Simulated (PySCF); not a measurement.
**Frontier orbitals and the lowest excitations**

Species: C₄H₁₁NSi.
SMILES with atom numbers: `[CH2:1]=[CH:2][CH2:3][N:4]([CH3:5])[SiH3:6]` (hydrogens: H7, H8 on C1; H9 on C2; H10, H11 on C3; H12, H13, H14 on C5; H15, H16, H17 on Si6)

Geometry (GFN2-xTB, Å), atoms numbered from 1 in this order:
```xyz
17
C4H11NSi angstrom
C      2.7233   -0.5871    0.2100
C      1.6826    0.1655   -0.0921
C      0.4938    0.3767    0.7988
N     -0.7453    0.1546    0.0861
C     -0.9321   -1.2284   -0.2749
Si    -2.0673    1.2454    0.1879
H      2.7859   -1.1156    1.1479
H      3.5618   -0.7004   -0.4564
H      1.6276    0.6864   -1.0389
H      0.5031    1.4108    1.1541
H      0.5631   -0.2841    1.6759
H     -1.0453   -1.8663    0.6112
H     -0.0694   -1.5877   -0.8420
H     -1.8232   -1.3307   -0.8886
H     -2.8931    0.9728   -0.9879
H     -1.4716    2.5811    0.1664
H     -2.9010    1.1189    1.3982
```

Level of theory: TDDFT wB97X-D/def2-SVPD, vertical, gas phase, core orbitals frozen in the response in PySCF.

Kohn–Sham orbitals with the atoms that hold most of them (Löwdin shares over 4%, at most four atoms; ? is withheld):

```
orbital  ε (eV)                              atoms
 LUMO+2    2.56  Si6 42%, H17 10%, H15 10%, H16 9%
 LUMO+1    2.21       Si6 35%, C2 8%, C1 8%, C5 8%
   LUMO    1.85                                  ?
   HOMO   -8.26       N4 54%, C5 8%, Si6 8%, C3 7%
 HOMO-1   -9.58                                  ?
 HOMO-2  -11.44   Si6 25%, H15 20%, N4 10%, C3 10%
 HOMO-3  -11.53   Si6 36%, H16 32%, H15 8%, H17 6%
```

Which atoms hold the HOMO-1, and with what shares?

C1 (bonded to C and 2 H) 39%; C2 (bonded to 2 C and H) 36%; C3 (bonded to C, N and 2 H) 7%.

Which atoms hold the LUMO, and with what shares?

C1 (bonded to C and 2 H) 23%; C2 (bonded to 2 C and H) 21%; Si6 (bonded to N and 3 H) 14%; C3 (bonded to C, N and 2 H) 6%. By element: carbon 51% or more, silicon 14%.

The HOMO–LUMO gap is 10.11 eV. Where does the response calculation put the lowest singlet, and from which orbitals?

S1 is at 5.72 eV (f = 0.017), 4.40 eV below the gap, made of HOMO→LUMO (92%). 

Next come S2 at 6.29 eV (f 0.010), HOMO→LUMO+1 (65%), HOMO→LUMO+2 (23%); S3 at 6.84 eV (f 0.0013), HOMO→LUMO+4 (75%); S4 at 6.93 eV (f 0.034), HOMO→LUMO+2 (56%), HOMO→LUMO+1 (26%); S5 at 7.23 eV (f 0.036), HOMO→LUMO+5 (37%), HOMO→LUMO+3 (31%), HOMO→LUMO+4 (8%).

Löwdin shares depend on the basis, the more so with diffuse functions.

One conformer stands for the species.

Run time: the TDDFT wB97X-D/def2-SVPD run behind this (17 atoms in its input) needed 34 s of wall time on one thread (processor not recorded).
